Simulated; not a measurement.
**Nudged elastic band run: CH5AlCl2**

input.yaml

```yaml
crystal:
  periodic: [false, false, false]
  atoms:
    - { symbol: Al, position_ang: [0.001947, -0.413531, 0.072227] }
    - { symbol: Cl, position_ang: [-0.001052, -0.906267, 2.118289] }
    - { symbol: C, position_ang: [1.651723, -0.059331, -0.888241] }
    - { symbol: H, position_ang: [2.079531, -0.997916, -1.255445] }
    - { symbol: H, position_ang: [1.487689, 0.584493, -1.755424] }
    - { symbol: H, position_ang: [2.400335, 0.407389, -0.243731] }
    - { symbol: Cl, position_ang: [-1.866032, -0.411143, -0.893785] }
    - { symbol: H, position_ang: [-0.234392, 2.642986, 0.634765] }
    - { symbol: H, position_ang: [-0.095048, 2.393519, 1.325544] }
basis:
  gaussian: { orbitals: def2-SVP }
hamiltonian:
  xc: hf
neb:
  order_check: false
  images: 7
  f_tol: 0.05
  max_iterations: 60
  final_atoms:
    - { symbol: Al, position_ang: [-0.00243034, 0.79359056, -0.50634072] }
    - { symbol: Cl, position_ang: [0.27066285, 0.11776549, 2.32435184] }
    - { symbol: C, position_ang: [1.69630701, -0.02328879, -1.02724316] }
    - { symbol: H, position_ang: [1.70094202, -1.10464075, -0.86430217] }
    - { symbol: H, position_ang: [1.88522244, 0.1402671, -2.09416265] }
    - { symbol: H, position_ang: [2.54121165, 0.40801328, -0.48190003] }
    - { symbol: Cl, position_ang: [-1.8109375, -0.27395371, -0.87028333] }
    - { symbol: H, position_ang: [-0.19571746, 2.30750918, -0.12258554] }
    - { symbol: H, position_ang: [-0.66055967, 0.87493665, 2.75666476] }
  initial_path:
    images:
      - { positions_ang: [[0.001947, -0.413531, 0.072227], [-0.001052, -0.906267, 2.118289], [1.651723, -0.059331, -0.888241], [2.079531, -0.997916, -1.255445], [1.487689, 0.584493, -1.755424], [2.400335, 0.407389, -0.243731], [-1.866032, -0.411143, -0.893785], [-0.234392, 2.642986, 0.634765], [-0.095048, 2.393519, 1.325544]] }
      - { positions_ang: [[0.00214428, -0.31126497, 0.05423938], [0.000679, -0.68161821, 2.23378491], [1.66566554, -0.04222807, -0.9128758], [2.07075663, -1.00706168, -1.23125534], [1.50730171, 0.56769355, -1.80741263], [2.41872761, 0.44353941, -0.28160735], [-1.88196583, -0.3126154, -0.94843672], [-0.23623945, 2.41793382, 0.62338503], [-0.12236849, 2.16582057, 1.38437751]] }
      - { positions_ang: [[0.00234157, -0.20899894, 0.03625177], [0.00241, -0.45696943, 2.34928082], [1.67960807, -0.02512514, -0.93751059], [2.06198226, -1.01620737, -1.20706568], [1.52691442, 0.55089409, -1.85940126], [2.43712022, 0.47968982, -0.3194837], [-1.89789965, -0.2140878, -1.00308844], [-0.2380869, 2.19288163, 0.61200506], [-0.14968899, 1.93812213, 1.44321101]] }
      - { positions_ang: [[0.00253885, -0.10673291, 0.01826415], [0.00414101, -0.23232064, 2.46477673], [1.69355061, -0.00802221, -0.96214539], [2.05320789, -1.02535305, -1.18287602], [1.54652713, 0.53409464, -1.91138989], [2.45551283, 0.51584023, -0.35736005], [-1.91383348, -0.1155602, -1.05774016], [-0.23993435, 1.96782945, 0.6006251], [-0.17700948, 1.7104237, 1.50204452]] }
      - { positions_ang: [[0.00273613, -0.00446688, 0.00027654], [0.00587201, -0.00767186, 2.58027264], [1.70749315, 0.00908073, -0.98678018], [2.04443352, -1.03449874, -1.15868635], [1.56613984, 0.51729518, -1.96337852], [2.47390544, 0.55199064, -0.3952364], [-1.92976731, -0.0170326, -1.11239188], [-0.2417818, 1.74277726, 0.58924513], [-0.20432998, 1.48272527, 1.56087803]] }
      - { positions_ang: [[0.00144451, 0.19504748, -0.12637777], [0.07206972, 0.02368748, 2.51629244], [1.70469662, 0.00098835, -0.99689593], [1.95856064, -1.05203424, -1.08509031], [1.64591049, 0.42303816, -1.99607455], [2.49073199, 0.5159963, -0.41690231], [-1.90005986, -0.08126288, -1.05186474], [-0.23026572, 1.88396024, 0.41128746], [-0.3183874, 1.33077811, 1.85982471]] }
      - { positions_ang: [[0.0001529, 0.39456184, -0.25303209], [0.13826743, 0.05504682, 2.45231224], [1.70190008, -0.00710403, -1.00701167], [1.87268777, -1.06956974, -1.01149426], [1.72568114, 0.32878114, -2.02877058], [2.50755855, 0.48000196, -0.43856822], [-1.8703524, -0.14549316, -0.9913376], [-0.21874963, 2.02514322, 0.23332979], [-0.43244482, 1.17883096, 2.15877139]] }
      - { positions_ang: [[-0.00113872, 0.5940762, -0.3796864], [0.20446514, 0.08640615, 2.38833204], [1.69910355, -0.01519641, -1.01712741], [1.78681489, -1.08710525, -0.93789822], [1.80545179, 0.23452412, -2.06146662], [2.5243851, 0.44400762, -0.46023413], [-1.84064495, -0.20972344, -0.93081047], [-0.20723355, 2.1663262, 0.05537213], [-0.54650224, 1.0268838, 2.45771807]] }
      - { positions_ang: [[-0.00243034, 0.79359056, -0.50634072], [0.27066285, 0.11776549, 2.32435184], [1.69630701, -0.02328879, -1.02724316], [1.70094202, -1.10464075, -0.86430217], [1.88522244, 0.1402671, -2.09416265], [2.54121165, 0.40801328, -0.48190003], [-1.8109375, -0.27395371, -0.87028333], [-0.19571746, 2.30750918, -0.12258554], [-0.66055967, 0.87493665, 2.75666476]] }
```

Run as:

```bash
$ dft run input.yaml --threads 1 --pin off --max-ram 2048MiB --backend cpu --events-out ev --progress --plain --runs-dir out
```

Output, in part (warnings, iteration lines, the closing report on the highest movable image, with atoms numbered from 0):

```
NEB end point (image 0): max|allowed force component| = 1.445e-2 eV/Å (the criterion of neb.relax_end_points is 1.000e-2)
NEB end point (image 8): max|allowed force component| = 1.171e-2 eV/Å (the criterion of neb.relax_end_points is 1.000e-2)
NEB iter   1: max|band force component| = 3.928e0 eV/Å  barrier→ = 2.6076 eV  barrier← = 1.3776 eV  Δτ_max = 0.2000 Å  (302 SCF iters)
NEB iter   2: max|band force component| = 4.315e0 eV/Å  barrier→ = 1.9344 eV  barrier← = 0.7044 eV  Δτ_max = 0.0996 Å  (209 SCF iters)
NEB iter   3: max|band force component| = 9.012e-1 eV/Å  barrier→ = 1.8132 eV  barrier← = 0.5832 eV  Δτ_max = 0.2000 Å  (218 SCF iters)
NEB iter   4: max|band force component| = 1.129e0 eV/Å  barrier→ = 1.7878 eV  barrier← = 0.5578 eV  Δτ_max = 0.1034 Å  (217 SCF iters)
NEB iter   5: max|band force component| = 7.184e-1 eV/Å  barrier→ = 1.8969 eV  barrier← = 0.6669 eV  CI = image 4  Δτ_max = 0.0668 Å  (218 SCF iters)
NEB iter   6: max|band force component| = 5.472e-1 eV/Å  barrier→ = 1.9203 eV  barrier← = 0.6903 eV  CI = image 4  Δτ_max = 0.0590 Å  (214 SCF iters)
NEB iter   7: max|band force component| = 3.602e-1 eV/Å  barrier→ = 1.9059 eV  barrier← = 0.6760 eV  CI = image 4  Δτ_max = 0.0331 Å  (215 SCF iters)
NEB iter   8: max|band force component| = 1.175e-1 eV/Å  barrier→ = 1.8974 eV  barrier← = 0.6674 eV  CI = image 4  Δτ_max = 0.0257 Å  (213 SCF iters)
NEB iter   9: max|band force component| = 9.648e-2 eV/Å  barrier→ = 1.8944 eV  barrier← = 0.6645 eV  CI = image 4  Δτ_max = 0.0142 Å  (205 SCF iters)
NEB iter  10: max|band force component| = 6.625e-2 eV/Å  barrier→ = 1.8935 eV  barrier← = 0.6636 eV  CI = image 4  Δτ_max = 0.0122 Å  (170 SCF iters)
NEB iter  11: max|band force component| = 2.437e-2 eV/Å  barrier→ = 1.8932 eV  barrier← = 0.6633 eV  CI = image 4  Δτ_max = 0.0000 Å  (416 SCF iters)
Total energy: -32690.74986985 eV, -1201.3628991308 hartree
Atom 0 at    -0.051643     0.412648    -0.136924 Å, force     0.015415     0.018417     0.013129 eV/Å
Atom 1 at     0.037092    -0.010683     2.271788 Å, force    -0.004649    -0.007266     0.006063 eV/Å
Atom 2 at     1.677226     0.054925    -0.949439 Å, force    -0.003478    -0.002215    -0.017266 eV/Å
Atom 3 at     1.806972    -1.015550    -1.129992 Å, force     0.006968    -0.009285     0.001735 eV/Å
Atom 4 at     1.765475     0.560564    -1.915594 Å, force    -0.003213     0.000052    -0.000512 eV/Å
Atom 5 at     2.503926     0.392333    -0.320197 Å, force     0.007776     0.007658     0.009902 eV/Å
Atom 6 at    -1.881130    -0.327621    -0.884697 Å, force    -0.022068    -0.006249    -0.007955 eV/Å
Atom 7 at    -0.264752     1.904109     0.596632 Å, force    -0.001921    -0.010725     0.004699 eV/Å
Atom 8 at    -0.168466     1.269475     1.582621 Å, force     0.005171     0.009614    -0.009795 eV/Å
Dipole moment:     0.349024     0.231069     0.044591 e Å
```

It converged. A vibrational analysis at the climbing image gives one clearly imaginary mode, 1331i cm⁻¹: a first-order saddle point. The orbitals stay closed-shell, which can raise the energy where a bond breaks towards radicals; this wasn't checked here.

Final band (atoms are numbered from 1 in the order of the input):

```json
{"image": "0", "path coordinate (Å)": "0.00", "energy (eV)": "0.00", "Al1–Cl2 (Å)": "2.10", "H8–H9 (Å)": "0.75", "Al1–H8 (Å)": "3.12"}
{"image": "1", "path coordinate (Å)": "0.54", "energy (eV)": "0.01", "Al1–Cl2 (Å)": "2.11", "H8–H9 (Å)": "0.75", "Al1–H8 (Å)": "2.64"}
{"image": "2", "path coordinate (Å)": "1.08", "energy (eV)": "0.12", "Al1–Cl2 (Å)": "2.13", "H8–H9 (Å)": "0.75", "Al1–H8 (Å)": "2.25"}
{"image": "3", "path coordinate (Å)": "1.62", "energy (eV)": "0.71", "Al1–Cl2 (Å)": "2.22", "H8–H9 (Å)": "0.79", "Al1–H8 (Å)": "1.92"}
{"image": "4", "path coordinate (Å)": "2.16", "energy (eV)": "1.89", "Al1–Cl2 (Å)": "2.45", "H8–H9 (Å)": "1.18", "Al1–H8 (Å)": "1.68"}
{"image": "5", "path coordinate (Å)": "2.69", "energy (eV)": "1.48", "Al1–Cl2 (Å)": "2.73", "H8–H9 (Å)": "1.78", "Al1–H8 (Å)": "1.59"}
{"image": "6", "path coordinate (Å)": "3.23", "energy (eV)": "1.28", "Al1–Cl2 (Å)": "2.86", "H8–H9 (Å)": "2.40", "Al1–H8 (Å)": "1.58"}
{"image": "7", "path coordinate (Å)": "3.76", "energy (eV)": "1.23", "Al1–Cl2 (Å)": "2.93", "H8–H9 (Å)": "2.98", "Al1–H8 (Å)": "1.57"}
{"image": "8", "path coordinate (Å)": "4.29", "energy (eV)": "1.23", "Al1–Cl2 (Å)": "2.92", "H8–H9 (Å)": "3.25", "Al1–H8 (Å)": "1.57"}
```

The run took 2.2 min on 1 thread of Intel(R) Xeon(R) Platinum 8488C (Sapphire Rapids), on a shared host, peak memory 0.19 GiB.
